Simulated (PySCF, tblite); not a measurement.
Isomers of C10H14. Level: GFN2-xTB in tblite, geometry and Hessian alike; calculated harmonic values, unscaled, isolated species. Against measured fundamentals such values can be off by several per cent, at times by over 20. One conformer each.

Electronic energies: PBE0/pcSseg-1 single points on the GFN2-xTB geometries (PySCF, gas phase).

```csv
SMILES,"electronic energy, lowest = 0 (kJ/mol)"
C1=CC(C2CCCC2)=CC1,0.0
C#C/C(CC)=C(\C)CC=C,218.6
CC#C[C@@H]1C[C@@H]2C[C@@H]2[C@H]1C,142.6
C=C/C1=C/CC/C=C\CC1,100.5
CC(C)C1=CC=CCC=C1,39.6
C#C[C@@H]1CC=CCC[C@H]1C,160.8
C#C[C@@H]1CC[C@@H]1CC(=C)C,235.2
C=C[C@@H]1C[C@@H]2C=C[C@@]1(C)C2,54.5
C1=CCCC(C2CCC2)=C1,67.5
```

Task: How do GFN2-xTB zero-point energies change the relative energies?

Result: 
```
                            SMILES  ZPE (kJ/mol)  of it from modes above 1550 cm⁻¹  electronic (kJ/mol)  with ZPE, lowest = 0 (kJ/mol)  lowest mode (cm⁻¹)  rings
                C1=CC(C2CCCC2)=CC1         553.5                             271.7                  0.0                            0.0                  35      2
                 CC(C)C1=CC=CCC=C1         546.2                             282.5                 39.6                           32.3                  45      1
  C=C[C@@H]1C[C@@H]2C=C[C@@]1(C)C2         550.8                             274.7                 54.5                           51.8                  58      2
                C1=CCCC(C2CCC2)=C1         552.6                             271.3                 67.5                           66.6                  44      2
               C=C/C1=C/CC/C=C\CC1         548.9                             282.9                100.5                           96.0                  65      1
CC#C[C@@H]1C[C@@H]2C[C@@H]2[C@H]1C         547.6                             266.9                142.6                          136.7                  10      2
           C#C[C@@H]1CC=CCC[C@H]1C         547.7                             276.4                160.8                          155.0                  77      1
               C#C/C(CC)=C(\C)CC=C         534.6                             289.4                218.6                          199.6                  39      0
        C#C[C@@H]1CC[C@@H]1CC(=C)C         541.5                             278.8                235.2                          223.3                  31      1
```

The zero-point energies span 18.9 kJ/mol, from `C#C/C(CC)=C(\C)CC=C` to `C1=CC(C2CCCC2)=CC1`. The order is unchanged.

Task: And how do the electronic energies of GFN2-xTB itself compare?

Result: `C1=CC(C2CCCC2)=CC1` 0.0; `CC(C)C1=CC=CCC=C1` 83.3; `C=C[C@@H]1C[C@@H]2C=C[C@@]1(C)C2` 51.5; `C1=CCCC(C2CCC2)=C1` 62.2; `C=C/C1=C/CC/C=C\CC1` 144.0; `CC#C[C@@H]1C[C@@H]2C[C@@H]2[C@H]1C` 109.4; `C#C[C@@H]1CC=CCC[C@H]1C` 164.0; `C#C/C(CC)=C(\C)CC=C` 251.0; `C#C[C@@H]1CC[C@@H]1CC(=C)C` 219.9 kJ/mol, lowest = 0. Against the energies above, taken from the same isomer `C1=CC(C2CCCC2)=CC1`, the largest difference is 43.7 kJ/mol.

Task: What do entropy and thermal enthalpy add at 298.15 K and 1 bar (rigid rotor, harmonic oscillator, one conformer each)?

Result: 
```tsv
SMILES	point group	symmetry number	S (J/(mol K))	H − H(0) (kJ/mol)	ZPE + H − H(0) − TS (kJ/mol)
C1=CC(C2CCCC2)=CC1	C1	1	404.4	26.84	459.7
CC(C)C1=CC=CCC=C1	C1	1	411.3	29.66	453.3
C=C[C@@H]1C[C@@H]2C=C[C@@]1(C)C2	C1	1	388.8	26.75	461.7
C1=CCCC(C2CCC2)=C1	C1	1	399.9	27.08	460.4
C=C/C1=C/CC/C=C\CC1	C1	1	401.1	28.34	457.7
C#C[C@@H]1CC=CCC[C@H]1C	C1	1	406.3	29.45	456.0
C#C/C(CC)=C(\C)CC=C	C1	1	468.7	35.84	430.6
C#C[C@@H]1CC[C@@H]1CC(=C)C	C1	1	442.3	32.14	441.8
```

Not tabulated: `CC#C[C@@H]1C[C@@H]2C[C@@H]2[C@H]1C` (lowest mode only 10 cm⁻¹).

Wall time of the runs with 24 atoms in the input, where recorded: PBE0/pcSseg-1 NMR shielding in PySCF (9 runs), 40 s to 2.5 min each. They ran on one thread of various Arm Neoverse and Intel Xeon processors (where recorded). Some hosts were shared with other jobs.
